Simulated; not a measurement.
Reactions of Cl₃H₃OSi₂ (`Cl[SiH2]O[SiH](Cl)Cl`).

Gas-phase electronic energies from the program, PBE0-D4/def2-TZVP geometries. CCSD(T)/CBS is the MP2 limit (def2-TZVPP, def2-QZVPP) plus CCSD(T) − MP2 in def2-TZVPP, frozen cores. This one scheme is used for every species. Functionals use def2-TZVPP. B3LYP here is the variant with VWN-RPA as its local correlation; programs differ in this. For Ge outer-core shells are correlated without core-valence functions, which leaves a few kJ/mol of doubt a bond. Scalar relativity is left out up to krypton. Each species was taken in one conformer, which may not be the lowest.

```csv
reaction,r2SCAN-D4 (kJ/mol),B3LYP-D4 (kJ/mol)
`Cl[SiH2]O[SiH](Cl)Cl` + `F[Si](F)(F)[SiH2]Cl` → `F[Si](F)(F)[SiH](Cl)Cl` + `Cl[SiH2]O[SiH2]Cl`,10,8
`Cl[SiH2]O[SiH](Cl)Cl` + `CS[SiH](Cl)Cl` → `Cl[SiH2]S[SiH](Cl)Cl` + `CO[SiH](Cl)Cl`,92,92
`Cl[SiH2]O[SiH](Cl)Cl` + `O[SiH](F)C[SiH3]` → `[SiH3]C[SiH](Cl)Cl` + `O[SiH](F)O[SiH2]Cl`,-20,-20
`Cl[SiH2]O[SiH](Cl)Cl` + `O[SiH2]S` → `O[SiH2]S[SiH2]Cl` + `O[SiH](Cl)Cl`,42,50
`Cl[SiH2]O[SiH](Cl)Cl` + `CCCCCCCCO` → `O[SiH](Cl)O[SiH2]Cl` + `CCCCCCCCCl`,-47,-47
`Cl[SiH2]O[SiH](Cl)Cl` + `C[SiH2]N[SiH3]` → `[SiH3]N[SiH2][SiH2]Cl` + `CO[SiH](Cl)Cl`,214,210
`Cl[SiH2]O[SiH](Cl)Cl` + `O[Si@@H](F)[C@@H]1CO1` → `O[SiH](F)[SiH](Cl)Cl` + `Cl[SiH2]OC1CO1`,184,183
`Cl[SiH2]O[SiH](Cl)Cl` + `C[CH](C)[GeH3]` → `Cl[SiH](Cl)[GeH3]` + `CC(C)O[SiH2]Cl`,144,145
`Cl[SiH2]O[SiH](Cl)Cl` + `BNC` → `BN(C)[SiH2]Cl` + `O[SiH](Cl)Cl`,68,72
`Cl[SiH2]O[SiH](Cl)Cl` + `CO[SiH2]N` → `CO[SiH2]N[SiH2]Cl` + `O[SiH](Cl)Cl`,41,44
```

(1) Give the CCSD(T)/CBS values in the same order. (Best estimate.)

Largest T1 diagnostic: 0.012, for `BNC`.

## Answers

(1) The program gave: 10, 97, -21, 47, -50, 220, 196, 156, 67, 43 kJ/mol.

Wall-clock times of runs on species here (6 to 27 atoms): PBE0-D4/def2-TZVPP single point (28 runs), 0.85 to 12 s each on 2 to 5 threads, plus one NVIDIA H100 GPU for 8 of the runs; PBE0-D4/def2-TZVP vibrational analysis (14 runs), 28 s to 12 min each on 2 to 4 threads, plus one NVIDIA H100 GPU for one of the runs. They ran on various AMD EPYC, Arm Neoverse and Intel Xeon processors (where recorded). Some hosts and some GPUs were shared, so the times are rough. The program was a development build.
